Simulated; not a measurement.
Values are calculated unless marked as measured or tabulated.
U XXXII, 61 electrons, occupied as [Kr] 4d10 4f14 5s1.

Level of theory: non-relativistic Kohn-Sham, exchange-only PBE, spin-polarised, spherical densities, point nucleus; open shells are filled with parallel spins first (spin-orbit coupling, left out, can overturn this in heavy ions); relativity is left out, which matters for an element this heavy (a radial shooting solver on a logarithmic mesh with Libxc functionals).

Energy parts (hartree):
| part | energy |
|---|---|
| total | -25238.3454 |
| kinetic | 25238.3454 |
| electron-nucleus | -57825.6079 |
| Hartree | 7746.0172 |
| exchange | -397.1001 |

Orbitals (lengths in bohr, moments of r in powers of bohr):
orbital  occ.  eigenvalue (hartree)       <r^4>
1s up       1             -3724.740   3.278e-07
1s down     1             -3724.727   3.278e-07
2s up       1             -672.6232  0.00005121
2s down     1             -672.6151  0.00005121
2p up       3             -651.9207  0.00003173
2p down     3             -651.9124  0.00003173
3s up       1             -192.8241    0.001638
3s down     1             -192.8158    0.001638
3p up       3             -182.7063    0.001420
3p down     3             -182.6978    0.001420
3d up       5             -163.8440   0.0009037
3d down     5             -163.8359   0.0009037
4s up       1             -71.03771     0.03016
4s down     1             -71.01581     0.03010
4p up       3             -66.34687     0.03069
4p down     3             -66.32429     0.03062
4d up       5             -57.61947     0.03095
4d down     5             -57.59643     0.03085
4f up       7             -45.56460     0.02860
4f down     7             -45.54265     0.02845
5s up       1             -35.89276      0.3411
5s down     0             -35.78032      0.3397

The highest occupied level is 5s up at -976.69 eV. The spin density at the nucleus is 589.7 e/bohr^3 (1s 1.1, 2s 0.4, 3s 0.2, 4s -1.0, 5s 588.9). Spin moment in Bohr magnetons: 1. The electron density at the nucleus is 5.618e+05 e/bohr^3. Virial ratio -V/T = 2.00000. Summed over all electrons, <r^2> = 5.447 bohr^2, which gives a Langevin (diamagnetic) susceptibility term of -4.31 x 10^-6 cm^3/mol.

Run time: the calculation behind this took 0.34 s of wall time on one thread (processor not recorded).
